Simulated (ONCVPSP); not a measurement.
## Pseudopotential generation for Cr (Z = 24): ONCV, PBE, scalar-relativistic.

chromium (Cr), optimised norm-conserving Vanderbilt (ONCV), made with ONCVPSP 4.0.1 (PBE, scalar-relativistic). Core [Ar], reference 3d5 4s1. Waves: 4s: rc 2.40 bohr, ncon 5, nbas 8, qcut 3.4 1/bohr, 3 projectors, debl 1.8 Ha; p scattering state at 0.33 Ha: rc 2.50 bohr, ncon 4, nbas 8, qcut 2.9 1/bohr, 1 projector; 3d: rc 1.45 bohr, ncon 3, nbas 7, qcut 13.2 1/bohr, local; f scattering state at 0.09 Ha: rc 2.50 bohr, ncon 4, nbas 7, qcut 5 1/bohr, 2 projectors, debl 3.4 Ha. Local part: the d channel. Core correction: polynomial model core, fcfact 0.45.

All-electron outer shells of the reference configuration (PBE, scalar-relativistic, ld1.x):

```csv
shell,level (eV),outermost node (bohr),outermost maximum (bohr)
3p,-45.44,0.33,0.80
4s,-4.01,1.12,2.74
3d,-2.91,–,0.84
```

(1) Estimate the cutoffs (Ha) at which the residual kinetic energy of the hardest occupied pseudo-wave falls to 1 and 0.1 mHa per electron.

(2) Does the potential have ghost states?

(3) Which valence shell sets the plane-wave cutoff?

Answers

(1) 54 Ha and 63 Ha.

(2) Ghosts flagged at negative energy: s at -85.3 eV, p at -92.8 eV; GHOST(+) flagged for f at 7.1 eV, s at 143.0 eV. A true bound ghost makes a file unfit for plane-wave use.

(3) 3d: 54 Ha for 1 mHa per electron, against 3 Ha for 4s.

Its largest configuration-test error is -101 meV (3d4 4s1). 2 of 4 tests not solved or not reliable.

The ONCVPSP run behind this took 2.9 s of wall time on one thread (processor not recorded).
